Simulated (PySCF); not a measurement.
## CH9GeOPSi

CH9GeOPSi is a small molecule, neutral, singlet. The structure, one conformer, was relaxed in the gas phase by PBE0-D3(BJ)/def2-SVP. No frequency run checks that it is a minimum.

SMILES: [CH3][GeH]([OH])[PH][SiH3]

```tsv
atom	x (Å)	y (Å)	z (Å)
Ge1	-0.710	0.372	0.270
C2	-2.417	-0.494	-0.096
P3	0.889	-0.481	-1.198
Si4	2.666	-0.160	0.160
O5	-0.812	2.135	0.003
H6	-0.317	0.275	1.755
H7	-3.209	-0.019	0.502
H8	-2.364	-1.561	0.169
H9	-2.674	-0.410	-1.161
H10	0.670	-1.841	-0.813
H11	3.881	-0.770	-0.460
H12	2.479	-0.738	1.527
H13	2.863	1.315	0.280
H14	-0.952	2.362	-0.922
```

Shieldings: GIAO PBE0/pcSseg-1. Shifts are against computed references at the same level: C TMS (σ 184.4 ppm), H TMS (σ 31.27 ppm), Si TMS (σ 352.0 ppm). Core levels by delta-SCF with SCAN, pcX-2 on the ionised atom and pcseg-1 elsewhere, spin-free X2C (2p3/2 is the spin-free 2p value less a third of a first-order spin-orbit splitting); from the vacuum level, for chosen atoms.

Task: Give the shieldings and core levels atom by atom.

Result: 
```json
{"atoms": "Ge1", "bonded to": "1 C + 1 O + 1 P + 1 H", "σ (ppm)": "1248.1", "δ (ppm)": "-", "core level (eV)": "-"}
{"atoms": "C2", "bonded to": "1 Ge + 3 H", "σ (ppm)": "178.0", "δ (ppm)": "6.4", "core level (eV)": "1s 290.33"}
{"atoms": "P3", "bonded to": "1 Ge + 1 Si + 1 H", "σ (ppm)": "616.3", "δ (ppm)": "-", "core level (eV)": "2p3/2 135.75"}
{"atoms": "Si4", "bonded to": "1 P + 3 H", "σ (ppm)": "421.5", "δ (ppm)": "-69.5", "core level (eV)": "2p3/2 106.66"}
{"atoms": "O5", "bonded to": "1 Ge + 1 H", "σ (ppm)": "307.7", "δ (ppm)": "-", "core level (eV)": "1s 537.71"}
{"atoms": "H6", "bonded to": "1 Ge", "σ (ppm)": "25.80", "δ (ppm)": "5.47", "core level (eV)": "-"}
{"atoms": "H7 H8 H9", "bonded to": "1 C", "σ (ppm)": "30.69", "δ (ppm)": "0.58", "core level (eV)": "-"}
{"atoms": "H10", "bonded to": "1 P", "σ (ppm)": "30.52", "δ (ppm)": "0.74", "core level (eV)": "-"}
{"atoms": "H11 H12 H13", "bonded to": "1 Si", "σ (ppm)": "27.03", "δ (ppm)": "4.23", "core level (eV)": "-"}
{"atoms": "H14", "bonded to": "1 O", "σ (ppm)": "31.50", "δ (ppm)": "-0.24", "core level (eV)": "-"}
```

Values are those of this one static structure, with the three H of a rotating XH3 group averaged; atoms that internal rotation interchanges would show their mean in an NMR spectrum.

Task: By CAM-B3LYP/def2-SVPD (TDDFT singlets, Tamm-Dancoff triplets, ionisation by delta-SCF), where does absorption start, and what does vertical ionisation take?

Result: The lowest singlet lies at 6.19 eV (f 0.010), the strongest of the first 6 at 6.54 eV (f 0.093), the lowest triplet at 5.38 eV; vertical ionisation takes 9.24 eV.

Shieldings and excitations lack spin-orbit coupling, which matters at and next to atoms heavier than Zn.

Timing: 3 timed runs behind this (inputs of 14 atoms) took 31 s to 1.9 min of wall time each, on one thread of Intel Xeon Platinum 8488C. Of these: PBE0/pcSseg-1 NMR shielding, 31 s; TDDFT CAM-B3LYP/def2-SVPD, 1.9 min. Each time covers all that its run computed. The hosts were shared with other jobs.
